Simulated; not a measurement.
Values are calculated unless marked as measured or tabulated.
Nd3+, 57 electrons, occupied as [Xe] 4f2 6p1 (not the ground configuration). Level of theory: Dirac Kohn-Sham, OLYP, spin-unpolarised, spherical densities, point nucleus; open shells fill j = l - 1/2 first (a radial shooting solver on a logarithmic mesh with Libxc functionals).

X-ray form factor f0, the Fourier transform of the density (f0(0) = 57):

| sin(theta)/lambda (1/angstrom) | f0 (electrons) |
|---|---|
| 0.05 | 56.146 |
| 0.1 | 53.952 |
| 0.15 | 51.094 |
| 0.2 | 48.008 |
| 0.25 | 44.898 |
| 0.3 | 41.901 |
| 0.4 | 36.626 |
| 0.5 | 32.401 |
| 0.6 | 28.938 |
| 0.8 | 23.458 |
| 1 | 19.606 |
| 1.25 | 16.516 |
| 1.5 | 14.307 |
| 2 | 10.506 |

The calculation behind this took 0.22 s of wall time on one thread (processor not recorded).
